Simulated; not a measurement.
The numbers below are computed, except where a source is named.
All-electron atom: Zr+ in [Kr] 4d1 5s1 6s1 (not the ground configuration).

Code: a radial shooting solver on a logarithmic mesh with Libxc functionals. Model: Dirac Kohn-Sham, PBEsol, spin-unpolarised, spherical densities, finite nucleus; open shells fill j = l - 1/2 first; Fermi nuclear charge, rms radius 4.2694 fm.

Energy parts (hartree):
| part | energy |
|---|---|
| total | -3596.28608 |
| kinetic | 3716.15987 |
| electron-nucleus | -8662.17683 |
| Hartree | 1461.30630 |
| exchange-correlation | -111.57542 |

Orbitals (lengths in bohr, moments of r in powers of bohr; r(90%) holds 90 % of the orbital's charge):
orbital  occ.  eigenvalue (hartree)  r(90%)   <1/r>
1s1/2       2             -654.8345  0.0664   41.24
2s1/2       2             -91.16963   0.251   9.336
2p1/2       2             -83.51736   0.227   9.312
2p3/2       4             -80.36552   0.233   8.910
3s1/2       2             -15.36100   0.679   3.159
3p1/2       2             -12.51302   0.690   3.055
3p3/2       4             -12.01083   0.705   2.958
3d3/2       4              -6.98533   0.725   2.755
3d5/2       6              -6.89353   0.730   2.730
4s1/2       2              -2.49890    1.76   1.127
4p1/2       2              -1.72734    1.97   1.009
4p3/2       4              -1.66010    2.02  0.9826
4d3/2       1              -0.57250    3.02  0.6852
4d5/2       0              -0.56623    3.04  0.6797
5s1/2       1              -0.49093    4.56  0.4125
5p1/2       0              -0.33268    5.63  0.3389
5p3/2       0              -0.32446    5.75  0.3316
6s1/2       1              -0.17535    9.75  0.1823
5d3/2       0              -0.15114    9.21  0.2000
5d5/2       0              -0.15054    9.24  0.1993

The highest occupied level is 6s1/2 at -4.771 eV. The configuration is held as typed, so some empty levels lie below it. The density falls to 0.001 e/bohr^3 at r = 4.22 bohr. The electron density at the nucleus is 7.463e+04 e/bohr^3. Summed over all electrons, <r^2> = 90.41 bohr^2, which gives a Langevin (diamagnetic) susceptibility term of -71.6 x 10^-6 cm^3/mol.

Timing: the calculation behind this needed 0.15 s (wall time) on one thread (processor not recorded).
